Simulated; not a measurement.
Reactions of C2H9InSi (`C[CH]([SiH3])[InH2]`).

Program: an electronic-structure code. Geometries: PBE0-D4/def2-TZVP. ΔE: electronic, gas phase. CBS: MP2 limit from def2 TZ/QZ plus the TZ coupled-cluster correction, frozen cores. This one scheme is used for every species. Functionals use def2-TZVPP. B3LYP here is the variant with VWN-RPA as its local correlation; programs differ in this. def2 core potentials past Kr. For Br, Ga, In outer-core shells are correlated without core-valence functions, which leaves a few kJ/mol of doubt a bond. Scalar relativity is left out up to krypton. Each species was taken in one conformer, which may not be the lowest. Close contacts that the SMILES don't draw, and that count in the energies: O···Ga 2.20 Å in `[CH3][GaH][O]CO`.

```csv
reaction,CCSD(T)/CBS(def2) (kJ/mol)
`C[CH]([SiH3])[InH2]` + `N=C(O)O` → `N=C(O)[O][InH2]` + `CC[SiH3]`,-77
`C[CH]([SiH3])[InH2]` + H₂O → `C[CH](O)[InH2]` + SiH₄,?
`C[CH]([SiH3])[InH2]` + H₂ → `C[CH2][InH2]` + SiH₄,-10
`C[CH]([SiH3])[InH2]` + `[SiH3]Br` → `[SiH3][InH2]` + `CC([SiH3])Br`,98
`C[CH]([SiH3])[InH2]` + `[CH3][GaH][O]CO` → `[CH3][GaH][O][InH2]` + `CC([SiH3])CO`,-68
```

(1) Fill in the missing values. (Best estimate.)

Largest T1 diagnostic: 0.016, for `[CH3][GaH][O][InH2]`.

Results:

(1) The calculation gave: `C[CH]([SiH3])[InH2]` + H₂O → `C[CH](O)[InH2]` + SiH₄: +104.4 kJ/mol.

Wall-clock times of runs on species here (2 to 15 atoms): PBE0-D4/def2-TZVPP single point (15 runs), 0.05 to 4.3 s each on 2 to 4 threads; PBE0-D4/def2-TZVP vibrational analysis (14 runs), 0.15 s to 4.1 min each on 2 to 4 threads, plus one NVIDIA H100 GPU for one of the runs. They ran on various AMD EPYC, Arm Neoverse and Intel Xeon processors (where recorded). Some hosts and some GPUs were shared with other jobs. The program was a development build.
